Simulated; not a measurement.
Reactions of C10H7F3O2 (`O=C(C=C(O)c1ccccc1)C(F)(F)F`).

Calculated with an electronic-structure code (gas phase, PBE0-D4/def2-TZVP geometries, no zero-point term in ΔE). CCSD(T)/CBS adds triple-zeta CCSD(T) − MP2 to the extrapolated MP2 energy (def2 sets, frozen cores). This one scheme is used for every species, atoms too. Double bonds are as drawn, so ΔE can hold a change between cis and trans. DFT in def2-TZVPP. Open shells (•) are unrestricted, without spin–orbit coupling. Spin–orbit coupling would lower the free atoms: a little for C, F, O. One conformer a species, not always the lowest.

```tsv
reaction	ωB97M-V (kcal/mol)	CCSD(T)/CBS(def2) (kcal/mol)
`O=C(/C=C(\O)c1ccccc1)C(F)(F)F` + `CCS` → `CCSc1ccccc1` + `O=C(/C=C/O)C(F)(F)F`	1.6	1.8
`O=C(/C=C(\O)c1ccccc1)C(F)(F)F` → 10 C• + 3 F• + 7 H• + 2 O•	2527.4	2509.9
`O=C(/C=C(\O)c1ccccc1)C(F)(F)F` + propane → `CC(C)C(=O)/C=C(\O)c1ccccc1` + trifluoromethane	-18.1	-19.4
`O=C(/C=C(\O)c1ccccc1)C(F)(F)F` + H₂ → `O=C(/C=C/O)C(F)(F)F` + benzene	-11.7	-10.5
`O=C(/C=C(\O)c1ccccc1)C(F)(F)F` + HCl → `Clc1ccccc1` + `O=C(/C=C/O)C(F)(F)F`	6.2	7.6
```

Largest T1 diagnostic: 0.015, for `O=C(/C=C/O)C(F)(F)F`.

Wall-clock times of runs on species here: PBE0-D4/def2-TZVP vibrational analysis (7 runs), 0.15 s to 2.3 min each. They ran on 2 to 4 threads of various AMD EPYC, Arm Neoverse and Intel Xeon processors (where recorded), plus one NVIDIA H100 GPU for 2 of the runs. Some shared hosts and GPUs; development build.
